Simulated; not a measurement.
Results of a calculation; reference values are marked as such.
Zr22+, 18 electrons, occupied as [Ar] (the NIST ground configuration).

Code: a radial shooting solver on a logarithmic mesh with Libxc functionals. Model: Dirac Kohn-Sham, AM05, spin-unpolarised, spherical densities, finite nucleus; Fermi nuclear charge, rms radius 4.2694 fm.

Energy parts (eV):
part                       energy
total                  -89903.952
kinetic                 93189.649
electron-nucleus      -199957.699
Hartree                 19060.768
exchange-correlation    -2196.671

Orbitals (lengths in bohr, moments of r in powers of bohr; r(90%) holds 90 % of the orbital's charge):
| orbital | occ. | eigenvalue (eV) | r(90%) | <r^2> | <r> | small-component weight |
|---|---|---|---|---|---|---|
| 1s1/2 | 2 | -18704.32 | 0.0664 | 0.001857 | 0.03711 | 2.12e-02 |
| 2s1/2 | 2 | -3369.345 | 0.249 | 0.03060 | 0.1611 | 4.37e-03 |
| 2p1/2 | 2 | -3167.362 | 0.225 | 0.02318 | 0.1376 | 4.35e-03 |
| 2p3/2 | 4 | -3080.717 | 0.230 | 0.02449 | 0.1419 | 4.22e-03 |
| 3s1/2 | 2 | -1155.720 | 0.599 | 0.1925 | 0.4113 | 1.45e-03 |
| 3p1/2 | 2 | -1084.071 | 0.591 | 0.1826 | 0.3977 | 1.41e-03 |
| 3p3/2 | 4 | -1065.388 | 0.601 | 0.1889 | 0.4047 | 1.38e-03 |

The highest occupied level is 3p3/2 at -1065.4 eV. For comparison, the ionisation energy in NIST's Atomic Spectra Database is 1092 eV (semi-empirical). In exact Kohn-Sham theory the highest level is minus the ionisation energy, but local and semilocal functionals leave it too shallow, through self-interaction and a potential that decays too fast; potentials with the right tail come closer. The density falls to 0.001 e/bohr^3 at r = 1.14 bohr.

The calculation behind this took 0.06 s of wall time on one thread (processor not recorded).
